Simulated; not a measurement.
A set of 12 reactions (redistribution), with CCSD(T)/CBS values in kJ/mol:

```
                                                                                        reaction      ΔE
`O[SiH]([AlH2])S` + `[CH3][Nb]([OH])([F])=[S]` → `F[SiH]([AlH2])S` + `[CH3][Nb]([OH])([OH])=[S]`    -6.5
           `C[O][SnH2][SeH]` + `[SH][GeH]([Cl])[Cl]` → `C[O][SnH2][SH]` + `[Cl][GeH]([Cl])[SeH]`    12.9
                                           `C#C[SiH2][Te]C` + `OCBF` → `C#C[SiH2]CO` + `C[Te]BF`    21.7
 `[OH][Ge]([OH])([OH])[Cl]` + `F[SiH]([SiH3])S` → `[OH][Ge]([OH])([SH])[Cl]` + `O[SiH](F)[SiH3]`   -44.6
                                `C[SiH2][Se]C=O` + `O[BH][GeH3]` → `O=C[Se][GeH3]` + `C[SiH2]BO`    14.5
                         `C#C[SiH2][Te]C` + `CC(=N)C[SiH3]` → `C[Te]C(C)=N` + `C#C[SiH2]C[SiH3]`    45.4
                                               `[Br][InH2]` + `NB(N)O` → `[OH][InH][Br]` + `NBN`    62.2
                                     `BBC` + `C[CH2][GeH2][SiH3]` → `B[CH2][GeH2][SiH3]` + `CBC`   -90.5
 `O[SiH2]C#[C][GeH2][OH]` + `C=C[SiH](O)[SiH2]O` → `C=C[SiH](O)[GeH2][OH]` + `O[SiH2]C#C[SiH2]O`   -49.7
                               `C[SiH](F)Br` + `F[Si](F)(F)CS` → `C[SiH](F)CS` + `F[Si](F)(F)Br`    15.6
                                     `C[SiH2][Se]C` + `C[O][ZnH]` → `C[SiH2][O][ZnH]` + `C[Se]C`  -121.9
                    `C=N[SiH2][AlH][SiH3]` + `O[SiH2]O` → `C=N[SiH2][SiH2]O` + `[OH][AlH][SiH3]`   -19.5
```

Computed with an electronic-structure code on PBE0-D4/def2-TZVP structures; ΔE is electronic, products minus reactants. CBS: MP2 limit from def2 TZ/QZ plus the TZ coupled-cluster correction, frozen cores. This one scheme is used for every species. Functionals use def2-TZVPP. B3LYP here is the variant with VWN-RPA as its local correlation; programs differ in this. def2 core potentials past Kr. For Br, Ge, In, Nb, Se, Sn, Te outer-core shells are correlated without core-valence functions, which leaves a few kJ/mol of doubt a bond. Scalar relativity is left out up to krypton. One conformer a species, not always the lowest. Close contacts that the SMILES don't draw, and that count in the energies: S···Al 2.49 Å in `O[SiH]([AlH2])S`; S···Al 2.53 Å in `F[SiH]([AlH2])S`.

(1) Give the mean, mean absolute and largest difference (level minus CCSD(T)/CBS, kJ/mol) for: PBE-D4, B3LYP-D4, ωB97M-V, B2PLYP, PBE, PBE0, B3LYP, HF/def2-TZVPP, SCS-MP2/def2-TZVPP, CCSD(T)/def2-TZVPP, HF/def2-QZVPP, MP2/def2-QZVPP, SCS-MP2/def2-QZVPP, MP2/CBS(def2). (Estimate.)

The largest T1 diagnostic in the set is 0.023, for `[CH3][Nb]([OH])([F])=[S]` (customary mark 0.02).

CCSD(T)/CBS is a level of theory with its own doubt, and the functionals carry their triple-zeta basis error, so these figures describe this set and don't rank the functionals.

Answers

(1) The calculation gave: 
```csv
level,mean,mean absolute,largest
PBE-D4,1.7,4.1,21.2
B3LYP-D4,0.7,3.5,6.9
ωB97M-V,0.7,3.0,11.2
B2PLYP,-0.4,2.1,-4.0
PBE,1.6,4.4,19.3
PBE0,3.2,4.1,12.5
B3LYP,0.6,3.6,7.8
HF/def2-TZVPP,5.6,9.6,24.8
SCS-MP2/def2-TZVPP,-0.8,2.3,-8.1
CCSD(T)/def2-TZVPP,0.1,2.8,6.5
HF/def2-QZVPP,5.2,9.6,23.6
MP2/def2-QZVPP,-1.7,2.0,-8.1
SCS-MP2/def2-QZVPP,-0.9,1.6,-7.5
MP2/CBS(def2),-1.6,2.8,-8.0
```

Wall-clock times of runs on species here (4 to 14 atoms): PBE-D4/def2-TZVPP single point (47 runs), 0.95 to 15 s each on 2 to 4 threads, plus one NVIDIA H100 GPU for 4 of the runs; B3LYP-D4/def2-TZVPP single point (47 runs), 1.3 to 29 s each on 2 to 4 threads, plus one NVIDIA H100 GPU for 4 of the runs; wB97M-V/def2-TZVPP single point (47 runs), 3 to 51 s each on 2 to 4 threads, plus one NVIDIA H100 GPU for 4 of the runs; CCSD(T)/def2-QZVPP single point (3 runs), 6.5 to 22 s each on 2 to 4 threads, plus one NVIDIA H100 GPU for 2 of the runs; PBE0-D4/def2-TZVP relaxation (47 runs), 6 s to 7.6 min each on 2 to 4 threads, plus one NVIDIA H100 GPU for 8 of the runs; PBE0-D4/def2-TZVP vibrational analysis (30 runs), 12 s to 7.6 min each on 2 to 4 threads, plus one NVIDIA H100 GPU for 2 of the runs. They ran on various AMD EPYC, Arm Neoverse and Intel Xeon processors (where recorded). Some hosts and some GPUs were shared, so the times are rough. The program was a development build.
